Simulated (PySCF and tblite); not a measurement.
The numbers below are computed, except where a source is named.
C₅H₃FN₂O, numbered as in [O:1]=[CH:2][c:3]1[cH:4][n:5][cH:6][n:7][c:8]1[F:9].

Geometries GFN2-xTB; weights from PBE0-D3(BJ)/def2-SVP (IEF-PCM, dichloromethane) energies and GFN2-xTB thermal corrections, with symmetry numbers and mirror pairs. Conformers within 2.5 kcal/mol (GFN2-xTB free energy) were kept, 2 at most. GIAO shieldings: WP04/pcSseg-1 (IEF-PCM, dichloromethane). Shifts are against TMS (¹H), TMS (¹³C) at the same level. Programs: PySCF with density fitting and tblite.

Torsions listed: O1–C2–C3–C4.

```tsv
conformer	shape	symmetry	E(GFN2) kcal/mol	E(DFT) kcal/mol
1	0°	Cs	0.00	0.00
2	180°	Cs	2.06	0.86
```

(1) How much do the weights at 298.15 K and the averaged shift of C4 depend on how the conformers are weighted?

## Answers

(1) 
| weighting | 1 (%) | 2 (%) | δ (ppm) | rms dipole (D) |
| --- | --- | --- | --- | --- |
| DFT energy with thermal terms, symmetry and mirror images (full scheme) | 81 | 19 | 170.5 | 1.79 |
| DFT energy with symmetry and mirror images | 81 | 19 | 170.5 | 1.79 |
| bare DFT energy | 81 | 19 | 170.5 | 1.79 |
| GFN2-xTB energy with symmetry and mirror images | 97 | 3 | 169.7 | 1.18 |
| GFN2-xTB free energy | 97 | 3 | 169.7 | 1.19 |
| leading conformer alone | 100 | 0 | 169.5 | 1.03 |
| equal weights | 50 | 50 | 172.1 | 2.59 |
| full scheme, search stopped after three starts | 100 | 0 | 169.5 | 1.03 |

The largest departure from the full scheme, 1.6 ppm, comes with: equal weights.


Conformer gaps in def2-SVP on xTB geometries can be 2 kcal/mol too large for S=O, P=O and other polar bonds.

Cost: the run behind this (12 atoms in its input) took 94 s on one thread of Intel Xeon Platinum 8488C. The host was shared with other jobs.
